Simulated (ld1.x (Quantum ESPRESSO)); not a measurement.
Configuration tests for Re (Z = 75) (TM semilocal)

- Element: rhenium (Re)
- Generator: ld1.x (Quantum ESPRESSO) 7.5
- Type: norm-conserving Troullier–Martins (semilocal form)
- Functional: PBEsol
- Relativity: scalar-relativistic
- Frozen core: [Kr] 4d10 4f14 5s2
- Valence charge: 13
- Reference configuration: 5p6 5d5 6s0.5 6p0 (charge +1.5)
- Partial waves: 6s (bound): rc 2.65 bohr; 5d (bound): rc 1.50 bohr; 5p (bound): rc 1.65 bohr
- Local potential: the p channel
- Core correction: Bessel-smoothed model core inside 1.45 bohr

Energies are relative to the spin-unpolarised reference configuration 5p6 5d5 6s0.5 6p0; without spin polarisation the order of configurations can differ from experiment.

```json
{"valence configuration": "5p6 5d5 6s2 6p0", "charge": "0", "ΔE all-electron (eV)": "-16.549", "error AE − PS (meV)": "-7.9"}
{"valence configuration": "5p6 5d5 6s1 6p0", "charge": "+1", "ΔE all-electron (eV)": "-7.257", "error AE − PS (meV)": "+0.5"}
{"valence configuration": "5p6 5d5 6s0 6p0", "charge": "+2", "ΔE all-electron (eV)": "9.087", "error AE − PS (meV)": "-5.7"}
{"valence configuration": "5p6 5d5 6s1.5 6p0", "charge": "+0.5", "ΔE all-electron (eV)": "-12.747", "error AE − PS (meV)": "-2.6"}
{"valence configuration": "5p6 5d4 6s2 6p0", "charge": "+1", "ΔE all-electron (eV)": "-6.548", "error AE − PS (meV)": "-54"}
{"valence configuration": "5p6 5d5.5 6s1.5 6p0", "charge": "0", "ΔE all-electron (eV)": "-16.164", "error AE − PS (meV)": "+5.8"}
{"valence configuration": "5p6 5d6 6s0 6p0", "charge": "+1", "ΔE all-electron (eV)": "-7.116", "error AE − PS (meV)": "-16"}
```

Run time: the run behind this needed 1.5 s (wall time) on one thread (processor not recorded).
